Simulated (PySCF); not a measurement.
**NQR parameters of `[H][W-](<-[C-]#[O+])(<-[C-]#[O+])(<-[C-]#[O+])(<-[C-]#[O+])<-[C-]#[O+]`, [C5HO5W]-**

Bonds: W1-C3 2.019 Å, W1-C5 2.049 Å, W1-C7 2.049 Å, W1-C9 2.048 Å, W1-C11 2.047 Å, C3-O4 1.163 Å, C5-O6 1.155 Å, C7-O8 1.155 Å, C9-O10 1.155 Å, C11-O12 1.155 Å. W1 carries H2.

Total charge -1.

[PySCF 2.14 with density-fitted X2C routines: field gradients with picture change; PBE0/pcSseg-1 (x2c-TZVPall-2c with s functions decontracted on W), 2c X2C, spin–orbit coupling included (SNSO), no solvent, Gaussian nuclear model, PBE0-D3(BJ)/def2-SVP geometry]

Quadrupole moments (barn): 17O -0.02558.

(1) Give Vzz, the asymmetry η and eQq/h.

(2) What do the heavy atoms' gradients become without picture change?

Results:

(1) 
```tsv
nucleus	atoms	Vzz (au)	η	eQq/h (MHz)
17O	O4	0.028	0.31	-0.17
17O	O6/O8/O10/O12	0.146	0.08	-0.88
```

(2) 
| atoms | with picture change | without |
| --- | --- | --- |
| W1 | -1.553 | -1.536 |

Vzz in au. Without picture change the untransformed operator acts on decoupled orbitals, whose amplitude near the nucleus is too large, though p and d parts of opposite sign can make the total fall.

Timing: the PySCF run behind this (12 atoms in its input) took 13 min of wall time on one thread of Arm Neoverse V2, with a peak memory of 2.2 GiB. The host was shared with other jobs.
